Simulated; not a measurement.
The numbers below are computed, except where a source is named.
Problem. The mean radii <r> (bohr) of the occupied orbitals of an atom or ion are listed with their occupations. Level of theory: scalar-relativistic Kohn-Sham, SOGGA, spin-polarised, spherical densities, finite nucleus; Fermi nuclear charge, rms radius of each element as measured or else 0.836 A^(1/3) + 0.57 fm (a radial shooting solver on a logarithmic mesh with Libxc functionals).

orbital  occ.      <r>
1s up       1  0.01124
1s down     1  0.01124
2s up       1  0.04713
2s down     1  0.04713
2p up       3  0.04577
2p down     3  0.04577
3s up       1   0.1222
3s down     1   0.1222
3p up       3   0.1295
3p down     3   0.1295
3d up       5   0.1187
3d down     5   0.1187
4s up       1   0.2616
4s down     1   0.2616
4p up       3   0.2876
4p down     3   0.2876
4d up       5   0.2970
4d down     5   0.2970
4f up       7   0.2851
4f down     7   0.2851
5s up       1   0.5252
5s down     1   0.5253
5p up       3   0.5999
5p down     3   0.5998
5d up       5   0.6885
5d down     5   0.6875
6s up       1    1.127
6s down     1    1.124
6p up       3    1.396
6p down     1    1.396
5f up       7   0.9194
5f down     7   0.9126
7s up       1    2.615
7s down     1    2.603
7p up       2    3.322

Name the element and its charge. Open shells, if any, are filled with parallel spins first.

Solution. Z = 104, rutherfordium, charge +2: Rf2+ in [Hg] 5f14 6p4 7s2 7p2. The 1s radius gives Z: for a bare nucleus <r> = (2 gamma + 1)/(2Z) with gamma = sqrt(1 - (Z/c)^2), 0.01107 bohr for Z = 104, and screening makes it slightly larger (0.01124 here). The occupations add up to 102, and the charge is Z minus that.

Timing: the run behind this took 0.36 s on one thread (processor not recorded).
